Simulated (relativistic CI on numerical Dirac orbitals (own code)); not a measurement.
Electric-dipole lines of Bh48+

Computed by Dirac-Coulomb-Breit CI, orbitals from a KLI potential per configuration, model QED (radiative potential, 1s self-energy scaled to tabulated hydrogen-like ionisation energies), unscaled Slater integrals (own radial code, finite nucleus).

CI space (outside the closed core [Ar] 3d10): 4s2 4p6 4d10 4f13, 4s2 4p6 4d9 4f14, 4s2 4p6 4d10 4f12 5s, 4s2 4p6 4d10 4f11 5s2, 4s2 4p6 4d10 4f12 5p, 4s2 4p5 4d10 4f14, 4s2 4p6 4d10 4f11 5s 5p, 4s2 4p6 4d9 4f13 5s, 4s2 4p6 4d10 4f12 5d, 4s2 4p6 4d9 4f12 5s2, 4s2 4p6 4d10 4f11 5p2, 4s2 4p6 4d10 4f11 5s 5d, 4s 4p6 4d10 4f14, 4s2 4p6 4d8 4f14 5s, 4s2 4p6 4d10 4f12 5f, 4s2 4p6 4d9 4f13 5p, 4s2 4p6 4d9 4f12 5s 5p, 4s2 4p6 4d10 4f11 5p 5d, 4s2 4p6 4d8 4f14 5p, 4s2 4p6 4d10 4f12 6s, 4s2 4p6 4d10 4f12 5g, 4s2 4p6 4d8 4f13 5s2, 4s2 4p6 4d9 4f12 5p2, 4s2 4p6 4d10 4f11 5d2, 4s2 4p6 4d10 4f12 6p, 4s2 4p6 4d9 4f13 5d, 4s2 4p5 4d10 4f12 5s2, 4s2 4p6 4d8 4f14 5d, 4s2 4p5 4d10 4f13 5s, 4s2 4p5 4d9 4f14 5s, 4s2 4p6 4d10 4f12 6d, 4s2 4p6 4d10 4f12 7s, 4s2 4p6 4d9 4f13 6s, 4p6 4d10 4f14 5s. Levels of other configurations are missing.

```tsv
λ vac (nm)	Lower	Upper	A (s⁻¹)	gf	Branching (%)
1.4025	4s2 4p6 4d10 4f13 2F°_7/2 [1]	4s2 4p6 4d10 4f12 5d 2F_7/2 [241]	6.52e+12	1.54e+00	86.5
1.4050	4s2 4p6 4d10 4f13 2F°_7/2 [1]	4s2 4p6 4d10 4f12 5d 2G_9/2 [229]	4.50e+12	1.33e+00	77.3
2.2380	4s2 4p6 4d10 4f13 2F°_5/2 [2]	4s2 4p6 4d9 4f14 2D_3/2 [52]	5.75e+12	1.73e+00	100.0
2.5234	4s2 4p6 4d10 4f12 5s 2H_11/2 [4]	4s2 4p6 4d9 4f13 5s 2G°_9/2 [177]	6.92e+12	6.61e+00	95.7
2.5259	4s2 4p6 4d10 4f12 5s 4H_13/2 [3]	4s2 4p6 4d9 4f13 5s 4G°_11/2 [173]	6.67e+12	7.66e+00	93.5
2.5314	4s2 4p6 4d10 4f12 5s 2F_7/2 [6]	4s2 4p6 4d9 4f13 5s 2D°_5/2 [176]	4.82e+12	2.78e+00	84.2
2.5324	4s2 4p6 4d10 4f12 5s 4F_9/2 [5]	4s2 4p6 4d9 4f13 5s 4D°_7/2 [175]	4.43e+12	3.40e+00	79.0
2.5718	4s2 4p6 4d10 4f13 2F°_7/2 [1]	4s2 4p6 4d9 4f14 2D_5/2 [33]	3.76e+12	2.24e+00	96.1
2.5808	4s2 4p6 4d10 4f12 5s 4H_11/2 [10]	4s2 4p6 4d9 4f13 5s 2G°_9/2 [209]	2.85e+12	2.84e+00	65.6
2.6187	4s2 4p6 4d10 4f12 5s 2D_5/2 [7]	4s2 4p6 4d9 4f13 5s 2D°_5/2 [159]	3.60e+12	2.22e+00	90.7
2.6301	4s2 4p6 4d10 4f12 5s 2F_7/2 [6]	4s2 4p6 4d9 4f13 5s 2F°_7/2 [147]	2.61e+12	2.16e+00	91.5
2.6320	4s2 4p6 4d10 4f12 5s 4F_9/2 [5]	4s2 4p6 4d9 4f13 5s 4F°_9/2 [142]	2.75e+12	2.86e+00	93.3
2.6377	4s2 4p6 4d10 4f12 5s 4H_13/2 [3]	4s2 4p6 4d9 4f13 5s 4H°_13/2 [136]	1.19e+12	1.73e+00	91.0
3.3464	4s2 4p6 4d10 4f12 5p 2I°_13/2 [28]	4s2 4p6 4d10 4f12 5d 2I_13/2 [145]	2.20e+12	5.17e+00	60.0
3.3503	4s2 4p6 4d10 4f12 5p 2G°_9/2 [30]	4s2 4p6 4d10 4f12 5d 2H_11/2 [148]	2.83e+12	5.72e+00	76.0
3.3651	4s2 4p6 4d10 4f12 5p 2H°_9/2 [38]	4s2 4p6 4d10 4f12 5d 2I_11/2 [196]	3.21e+12	6.55e+00	87.4
3.3682	4s2 4p6 4d10 4f12 5p 4I°_11/2 [35]	4s2 4p6 4d10 4f12 5d 4K_13/2 [184]	3.63e+12	8.64e+00	98.0
3.3720	4s2 4p6 4d10 4f12 5p 2I°_13/2 [28]	4s2 4p6 4d10 4f12 5d 2K_15/2 [137]	3.64e+12	9.92e+00	98.2
3.3810	4s2 4p6 4d10 4f12 5p 2K°_13/2 [43]	4s2 4p6 4d10 4f12 5d 2L_15/2 [211]	3.33e+12	9.12e+00	97.0
3.8693	4s2 4p6 4d10 4f12 5s 2I_13/2 [18]	4s2 4p6 4d10 4f12 5p 2I°_13/2 [86]	1.47e+12	4.61e+00	63.1
3.8818	4s2 4p6 4d10 4f12 5s 4H_13/2 [3]	4s2 4p6 4d10 4f12 5p 4H°_13/2 [58]	1.39e+12	4.41e+00	62.0
3.8843	4s2 4p6 4d10 4f12 5s 2H_11/2 [4]	4s2 4p6 4d10 4f12 5p 4G°_11/2 [60]	7.42e+11	2.01e+00	32.7
3.8869	4s2 4p6 4d10 4f12 5s 4F_9/2 [5]	4s2 4p6 4d10 4f12 5p 4G°_11/2 [60]	1.25e+12	3.39e+00	55.0
3.8910	4s2 4p6 4d10 4f12 5s 2I_11/2 [19]	4s2 4p6 4d10 4f12 5p 2I°_11/2 [84]	1.64e+12	4.48e+00	74.4
3.8919	4s2 4p6 4d10 4f12 5s 2D_5/2 [7]	4s2 4p6 4d10 4f12 5p 2F°_7/2 [63]	2.02e+12	3.66e+00	88.0
3.8966	4s2 4p6 4d10 4f12 5s 4H_9/2 [11]	4s2 4p6 4d10 4f12 5p 4H°_11/2 [69]	9.68e+11	2.64e+00	43.1
3.8981	4s2 4p6 4d10 4f12 5s 4P_5/2 [16]	4s2 4p6 4d10 4f12 5p 4D°_7/2 [83]	2.02e+12	3.68e+00	88.6
3.9071	4s2 4p6 4d10 4f12 5s 2H_11/2 [4]	4s2 4p6 4d10 4f12 5p 4H°_13/2 [58]	8.50e+11	2.72e+00	37.8
3.9150	4s2 4p6 4d10 4f12 5s 4F_9/2 [5]	4s2 4p6 4d10 4f12 5p 2G°_9/2 [56]	1.16e+12	2.66e+00	53.9
3.9152	4s2 4p6 4d10 4f12 5s 2G_9/2 [13]	4s2 4p6 4d10 4f12 5p 2H°_9/2 [74]	1.23e+12	2.82e+00	56.2
3.9195	4s2 4p6 4d10 4f12 5s 2G_9/2 [13]	4s2 4p6 4d10 4f12 5p 2I°_11/2 [72]	1.67e+12	4.62e+00	74.4
3.9200	4s2 4p6 4d10 4f12 5s 2F_7/2 [6]	4s2 4p6 4d10 4f12 5p 2D°_5/2 [59]	1.98e+12	2.73e+00	95.6
3.9227	4s2 4p6 4d10 4f12 5s 4H_9/2 [11]	4s2 4p6 4d10 4f12 5p 4G°_9/2 [68]	1.14e+12	2.64e+00	53.9
3.9272	4s2 4p6 4d10 4f12 5s 2F_7/2 [6]	4s2 4p6 4d10 4f12 5p 2F°_7/2 [57]	1.39e+12	2.58e+00	67.1
3.9290	4s2 4p6 4d10 4f12 5s 2H_9/2 [23]	4s2 4p6 4d10 4f12 5p 2I°_11/2 [91]	2.22e+12	6.17e+00	99.5
3.9307	4s2 4p6 4d10 4f12 5s 4H_13/2 [3]	4s2 4p6 4d10 4f12 5p 4I°_15/2 [53]	2.22e+12	8.24e+00	100.0
3.9314	4s2 4p6 4d10 4f12 5s 2F_7/2 [6]	4s2 4p6 4d10 4f12 5p 2G°_9/2 [56]	8.57e+11	1.99e+00	39.9
3.9316	4s2 4p6 4d10 4f12 5s 4H_11/2 [10]	4s2 4p6 4d10 4f12 5p 4I°_13/2 [67]	2.22e+12	7.19e+00	99.6
3.9386	4s2 4p6 4d10 4f12 5s 2H_11/2 [4]	4s2 4p6 4d10 4f12 5p 4G°_11/2 [55]	8.60e+11	2.40e+00	40.5
3.9412	4s2 4p6 4d10 4f12 5s 4F_9/2 [5]	4s2 4p6 4d10 4f12 5p 4G°_11/2 [55]	1.00e+12	2.79e+00	47.0
3.9420	4s2 4p6 4d10 4f12 5s 2H_11/2 [4]	4s2 4p6 4d10 4f12 5p 2G°_9/2 [54]	1.85e+12	4.31e+00	93.1
3.9445	4s2 4p6 4d10 4f12 5s 4H_9/2 [11]	4s2 4p6 4d10 4f12 5p 4G°_7/2 [66]	1.62e+12	3.03e+00	80.4
3.9472	4s2 4p6 4d10 4f12 5s 2I_13/2 [18]	4s2 4p6 4d10 4f12 5p 2K°_15/2 [80]	2.20e+12	8.22e+00	100.0
3.9573	4s2 4p6 4d10 4f12 5s 2I_11/2 [19]	4s2 4p6 4d10 4f12 5p 2H°_9/2 [79]	1.87e+12	4.39e+00	93.7
6.4198	4s2 4p6 4d10 4f12 5p 4I°_15/2 [53]	4s2 4p6 4d10 4f12 5d 4K_17/2 [206]	7.71e+11	8.58e+00	99.8
```

Terms are leading LS components. Brackets give the number of a level in order of energy, since labels repeat. The list gives strong lines, with weight on those to low levels, without lines whose two gauges differ by over a factor of 2.5, among the lowest 400 of 9997 levels, so that lines to higher ones, which can be the strongest, are missing. Levels whose partners in the same complex of configurations lie outside the list can be far off, and so can their lines. Rates are taken at the computed energies, electric ones in the length gauge.

At this charge energies of transitions that change n are usually good to better than 1 %, and those within a shell (Δn = 0) to a few per cent.

(1) From the table, what is the radiative lifetime of 4s2 4p6 4d10 4f12 5p 4H°_13/2?

## Answers

(1) The listed rates from this level add up to about 2.24e+12 s⁻¹, 100 % of its decay; with all channels τ = 4.45e-13 s.

LS names give the leading component of a level, which can be under half, so a name can repeat, a term be missing and a line seem to break the LS rules.

Run time: the run behind this took 19 s (wall time) on one thread (processor not recorded).
